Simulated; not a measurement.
Isolated molecules relaxed with PBE0-D4/def2-TZVP; ΔE leaves out vibrations. CCSD(T)/CBS adds triple-zeta CCSD(T) − MP2 to the extrapolated MP2 energy (def2 sets, frozen cores). For Ge outer-core shells are correlated without core-valence functions, which leaves a few kJ/mol of doubt a bond. Scalar relativity is left out up to krypton. Each species was taken in one conformer, which may not be the lowest.

`C[CH2][GeH]([F])[Cl]` + `CCN` → diethylamine + `[F][GeH2][Cl]`  (substitution at a C–Ge bond)

```csv
species,MP2/def2-TZVPP energy (Eh)
`C[CH2][GeH]([F])[Cl]`,-2714.76628
`CCN`,-134.88589
`CCNCC`,-213.32153
`[F][GeH2][Cl]`,-2636.30430
```

Task: Work out ΔE.

Result: ΔE = (-213.32153) + (-2636.30430) − (-2714.76628) − (-134.88589) = 0.02634 Eh = +16.5 kcal/mol. CCSD(T)/CBS gives +16.3 kcal/mol.

Largest T1 diagnostic among the species: 0.011.

In def2-TZVPP, CCSD(T) changes the Hartree–Fock value by +2.0 kcal/mol (the triples alone add +0.1 kcal/mol) and MP2 changes it by +3.0 kcal/mol.

Wall-clock times of runs on species here (5 to 16 atoms): PBE0-D4/def2-TZVPP single point (4 runs), 1.2 to 6 s each; PBE0-D4/def2-TZVP vibrational analysis (3 runs), 28 s to 4 min each. They ran on 2 to 4 threads of AMD EPYC 7R13 or Arm Neoverse V2 (where recorded). Some hosts were shared with other jobs. The program was a development build.
